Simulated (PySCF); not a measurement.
PySCF was given this input:
```python
from pyscf import gto, scf

mol = gto.M(
    atom='''
Si   -0.02936543   -0.75380550    0.03346055
Cl    1.65605635    0.34030246    0.02683298
Cl   -1.62471822    0.46414191   -0.06254134
H    -0.09164621   -1.50633088    1.27695919
H    -0.02998600   -1.61594636   -1.13836493
''',
    basis='def2-svp',
    verbose=4,
)

mf = scf.RHF(mol)
mf.kernel()
```

Problem. Give the HOMO energy at the level HF/def2-SVP run with PySCF.

Solution. -12.31 eV

Problem. What is the computed nuclear repulsion energy (HF/def2-SVP)?

Solution. 195.0223 Eh

Problem. Estimate the total energy that HF/def2-SVP returns for this input.

Solution. -1208.8112 Eh
